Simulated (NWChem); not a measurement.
```
      SMILES   formula       geometry optimised at
-  ---------  --------  --------------------------
A  C#CC(=C)C      C5H6  B3LYP/6-31G* (spherical d)
B  O=CB(F)CF  C2H3BF2O  B3LYP/6-31G* (spherical d)
C  O=CCB(F)F  C2H3BF2O  B3LYP/6-31G* (spherical d)
D   C=C=CC=C      C5H6  B3LYP/6-31G* (spherical d)
```

Q: Rank by dipole moment, lowest first, as NWChem gives it at PBE/def2-TZVP. Flexible species stand in one conformer each, which need not be the lowest.

A: D (0.25 D), A (0.56 D), B (2.36 D), C (3.34 D)
